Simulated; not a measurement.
All-electron atom: Sg2+ in [Rn] 5f14 6d3 7s1. Calculated with a radial shooting solver on a logarithmic mesh with Libxc functionals: Dirac Kohn-Sham, BLYP, spin-unpolarised, spherical densities, point nucleus; open shells are shared between the two j in proportion to 2j + 1.

Normalised radial functions P(r) = r R(r) (large component), r in bohr:

r            6p3/2
0.0004742   0.0006
0.0006479   0.0010
0.0008851   0.0018
0.0012      0.0031
0.001639    0.0054
0.002239    0.0093
0.003059    0.0157
0.004179    0.0263
0.005709    0.0428
0.007737    0.0669
0.01057     0.1008
0.01444     0.1421
0.01973     0.1809
0.02695     0.1945
0.03682     0.1492
0.0499      0.0241
0.06817    -0.1574
0.09313    -0.2641
0.1272     -0.1318
0.1738      0.2034
0.2375      0.3576
0.3218      0.0188
0.4396     -0.4728
0.6006     -0.3598
0.8206      0.3698
1.121       0.9402
1.519       0.9095
2.076       0.5184
2.836       0.1785
3.874       0.0339
5.292       0.0030
7.23        0.0001

6p3/2: eigenvalue -52.657 eV, 4 radial nodes at r = 0.0521, 0.145, 0.325, 0.710 bohr, <r> = 1.43 bohr, 90 % of the charge inside 2.07 bohr.

The run behind this took 0.22 s of wall time on one thread (processor not recorded).
